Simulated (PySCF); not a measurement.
C₄H₄O, SMILES c1ccco1. Atoms are numbered in the order given.

```xyz
9

C      0.0000     0.7183    -0.9608
C      0.0000    -0.7183    -0.9608
C      0.0000    -1.0940     0.3523
O      0.0000     0.0000     1.1555
C      0.0000     1.0940     0.3523
H      0.0000     1.3793    -1.8248
H      0.0000    -1.3793    -1.8248
H      0.0000    -2.0576     0.8545
H      0.0000     2.0576     0.8545
```

The structure is a stationary point at B3LYP-D3(BJ)/def2-SVP.

The numbers are results of TDDFT-ωB97X/def2-SVPD run with PySCF, not measurements.

Vertical excitations. Isolated molecule, no solvent. State labels are in the subgroup C2v.

Computed UV-visible absorptions:
```json
[
 {"state": "S1", "symmetry": "B2", "energy (eV)": "6.33", "λ (nm)": "196", "f": "0.165", "main pairs": "HOMO→LUMO 98 %"},
 {"state": "S2", "symmetry": "A2", "energy (eV)": "7.13", "λ (nm)": "174", "f": "0.000", "main pairs": "HOMO→LUMO+1 92 %"},
 {"state": "S3", "symmetry": "A1", "energy (eV)": "7.18", "λ (nm)": "173", "f": "0.000", "main pairs": "HOMO−1→LUMO 57 %, HOMO→LUMO+4 42 %"},
 {"state": "S4", "symmetry": "B1", "energy (eV)": "7.91", "λ (nm)": "157", "f": "0.084", "main pairs": "HOMO→LUMO+2 81 %, HOMO−1→LUMO+1 15 %"},
 {"state": "S5", "symmetry": "A2", "energy (eV)": "8.31", "λ (nm)": "149", "f": "0.000", "main pairs": "HOMO→LUMO+3 67 %, HOMO→LUMO+6 14 %, HOMO→LUMO+7 13 %"},
 {"state": "S6", "symmetry": "A1", "energy (eV)": "8.39", "λ (nm)": "148", "f": "0.492", "main pairs": "HOMO→LUMO+4 56 %, HOMO−1→LUMO 40 %"},
 {"state": "S7", "symmetry": "A2", "energy (eV)": "8.42", "λ (nm)": "147", "f": "0.000", "main pairs": "HOMO→LUMO+6 59 %, HOMO→LUMO+3 25 %"},
 {"state": "S8", "symmetry": "A2", "energy (eV)": "8.69", "λ (nm)": "143", "f": "0.000", "main pairs": "HOMO→LUMO+7 75 %, HOMO→LUMO+6 12 %"},
 {"state": "S9", "symmetry": "B1", "energy (eV)": "8.70", "λ (nm)": "142", "f": "0.006", "main pairs": "HOMO→LUMO+5 53 %, HOMO−1→LUMO+1 24 %, HOMO−1→LUMO+3 10 %"},
 {"state": "S10", "symmetry": "B1", "energy (eV)": "8.81", "λ (nm)": "141", "f": "0.009", "main pairs": "HOMO−1→LUMO+1 44 %, HOMO→LUMO+5 32 %"},
 {"state": "T1", "symmetry": "B2", "energy (eV)": "4.11", "λ (nm)": "302", "f": "0", "main pairs": "HOMO→LUMO 91 %"},
 {"state": "T2", "symmetry": "A1", "energy (eV)": "5.43", "λ (nm)": "228", "f": "0", "main pairs": "HOMO−1→LUMO 51 %, HOMO→LUMO+4 45 %"},
 {"state": "T3", "symmetry": "A1", "energy (eV)": "6.57", "λ (nm)": "189", "f": "0", "main pairs": "HOMO→LUMO+4 49 %, HOMO−1→LUMO 46 %"},
 {"state": "T4", "symmetry": "A2", "energy (eV)": "7.19", "λ (nm)": "172", "f": "0", "main pairs": "HOMO→LUMO+1 93 %"}
]
```
Triplets are in the Tamm–Dancoff approximation, which puts them higher than full response would, so one can lie above its singlet here.
